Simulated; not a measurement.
Values are calculated unless marked as measured or tabulated.
Initial-state core-level shifts of the uranium ion U3+ when its valence configuration changes from [Rn] 5f3. Level of theory: Dirac Kohn-Sham, BLYP, spin-unpolarised, spherical densities, finite nucleus; open shells fill j = l - 1/2 first; Fermi nuclear charge, rms radius 5.8571 fm (a radial shooting solver on a logarithmic mesh with Libxc functionals). Shifts are changes of the shell-averaged eigenvalues in eV (positive: less bound); the change of the density at the nucleus, which sets a Mossbauer isomer shift, is in e/bohr^3, on a base of 6.137e+06.

5f2 6d1: 1s -4.679; 2p -4.927; 3p -5.337; 4f -5.296; density at nucleus +100.1
5f2.5 7s0.5: 1s -3.259; 2p -3.424; 3p -3.603; 4f -3.576; density at nucleus +192.5
5f2.5 6d0.5: 1s -2.287; 2p -2.406; 3p -2.603; 4f -2.586; density at nucleus +48.5
5f1.5 7s0.5 7p1: 1s -11.165; 2p -11.710; 3p -12.304; 4f -12.192; density at nucleus +372.5
5f2.5 7p0.5: 1s -3.681; 2p -3.848; 3p -4.029; 4f -4.003; density at nucleus +71.9
5f1.5 6d0.5 7p1: 1s -10.089; 2p -10.580; 3p -11.193; 4f -11.096; density at nucleus +208.3
5f2 7s0.5 7p0.5: 1s -7.132; 2p -7.479; 3p -7.857; 4f -7.792; density at nucleus +278.9
5f0.5 7s0.5 7p2: 1s -19.641; 2p -20.630; 3p -21.707; 4f -21.458; density at nucleus +579.7
5f2 7p1: 1s -7.550; 2p -7.899; 3p -8.280; 4f -8.217; density at nucleus +151.7

Timing: 10 timed runs behind this took 0.2 to 0.23 s of wall time each (median 0.22 s), on one thread (processor not recorded).
